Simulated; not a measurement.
`B[SiH2]C#N` + `C[O][SnH]([Cl])[Cl]` → `[BH2][SnH]([Cl])[O]C` + `N#C[SiH2]Cl`  (redistribution)

Isolated molecules relaxed with PBE0-D4/def2-TZVP; ΔE leaves out vibrations. CBS: MP2 limit from def2 TZ/QZ plus the TZ coupled-cluster correction, frozen cores. Functionals use def2-TZVPP. B3LYP here is the variant with VWN-RPA as its local correlation; programs differ in this. Elements past krypton have def2 core potentials. For Sn outer-core shells are correlated without core-valence functions, which leaves a few kJ/mol of doubt a bond. One conformer a species, not always the lowest.

`B[SiH2]C#N`:

Cartesian coordinates in Å:
```
B 1.198 -0.879 -0.305
Si -0.055 0.511 0.422
C -1.748 0.400 -0.321
N -2.792 0.307 -0.799
H 0.872 -1.681 -1.124
H 2.319 -0.898 0.106
H 0.438 1.882 0.131
H -0.232 0.357 1.889
```

`C[O][SnH]([Cl])[Cl]`:

Z-matrix (Å, degrees):
```
C
O 1 1.414
H 1 1.096 2 111.9
H 1 1.096 2 112.0 3 122.4
H 1 1.092 2 107.4 3 -118.8
Sn 2 1.935 1 120.8 3 -61.3
Cl 6 2.312 2 107.7 1 56.9
Cl 6 2.312 2 107.7 1 -57.1
H 6 1.688 2 109.9 1 179.9
```

`[BH2][SnH]([Cl])[O]C`:

Cartesian coordinates in Å:
```
B -0.184 -2.528 0.879
Sn -0.673 -0.574 -0.104
Cl -0.317 -0.948 -2.398
O 0.682 0.737 0.424
C 0.682 2.024 -0.144
H 0.821 -2.631 1.507
H -0.913 -3.459 0.732
H -2.183 0.221 -0.020
H 1.437 2.625 0.369
H -0.286 2.533 -0.032
H 0.932 2.001 -1.212
```

`N#C[SiH2]Cl`:

Cartesian coordinates in Å:
```
N 2.363 0.635 -0.054
C 1.251 0.342 0.003
Si -0.530 -0.121 0.126
Cl -1.181 -0.655 -1.726
H -1.270 1.064 0.601
H -0.633 -1.266 1.050
```

```tsv
level	ΔE (kJ/mol)	difference from CCSD(T)/CBS
r2SCAN-D4	-3.7	3.9
B3LYP-D4	-5.2	2.4
ωB97X-V	-4.5	3.1
ωB97M-V	-9.3	-1.7
PBE	-2.9	4.7
B3LYP	-6.0	1.6
MP2/def2-TZVPP	-16.5	-8.9
SCS-MP2/def2-QZVPP	-12.7	-5.1
MP2/CBS(def2)	-13.7	-6.1
CCSD/CBS(def2)	-8.2	-0.6
CCSD(T)/CBS	-7.6	0
```

Largest T1 diagnostic among the species: 0.013.

In def2-TZVPP, CCSD(T) changes the Hartree–Fock value by −5.8 kJ/mol (the triples alone add +0.7 kJ/mol) and MP2 changes it by −11.9 kJ/mol.

CCSD(T)/CBS has its own doubt, a few kJ/mol and more with outer-core shells, so smaller differences from it don't rank the levels.

Wall-clock times of runs on species here (6 to 11 atoms): PBE0-D4/def2-TZVPP single point (4 runs), 2.1 to 7 s each; r2SCAN-D4/def2-TZVPP single point (4 runs), 3.1 to 10 s each; B97M-V/def2-TZVPP single point (3 runs), 4.6 to 16 s each; wB97M-V/def2-TZVPP single point (4 runs), 6.5 to 27 s each; PBE0-D4/def2-TZVP relaxation (4 runs), 15 s to 6.3 min each; CCSD(T)/def2-TZVPP single point (4 runs), 22 s to 11 min each. They ran on 2 to 4 threads of Arm Neoverse N1 or Arm Neoverse V1 (where recorded). Some hosts were shared with other jobs. The program was a development build.
